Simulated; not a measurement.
The numbers below are computed, except where a source is named.
All-electron atom: the manganese ion Mn2+ in [Ar] 3d5. Level of theory: non-relativistic Kohn-Sham, TPSS, spin-polarised, spherical densities, point nucleus; open shells are filled with parallel spins first; meta-GGA in the generalised Kohn-Sham scheme (a radial shooting solver on a logarithmic mesh with Libxc functionals).

Unscreened Slater integrals over Kohn-Sham orbitals (cm^-1). They are taken over the spin-up orbitals.

F0(3d,3d): 181340
F2(3d,3d): 83420
F4(3d,3d): 51801
F0(3d,3p): 197770
F2(3d,3p): 93122
G1(3d,3p): 115720
G3(3d,3p): 69870
F0(3d,3s): 202170
G2(3d,3s): 87587
F0(3d,2p): 255030
F2(3d,2p): 46118
G1(3d,2p): 33173
G3(3d,2p): 18810
F0(3p,3p): 218870
F2(3p,3p): 109680
F0(3p,3s): 224170
G1(3p,3s): 148820
F0(3p,2p): 297680
F2(3p,2p): 58185
G0(3p,2p): 22526
G2(3p,2p): 23545
F0(3s,3s): 229950
F0(3s,2p): 306120
G1(3s,2p): 24716
F0(2p,2p): 807060
F2(2p,2p): 380180

Derived for the open shells (J is the average intra-shell exchange parameter used in DFT+U). 3d: Racah B = F2/49 - 5 F4/441 = 1115 cm^-1, C = 35 F4/441 = 4111 cm^-1, C/B = 3.69, F4/F2 = 0.621, J = (F2 + F4)/14 = 9659 cm^-1.

Timing: the run behind this took 0.2 s (wall time) on one thread (processor not recorded).
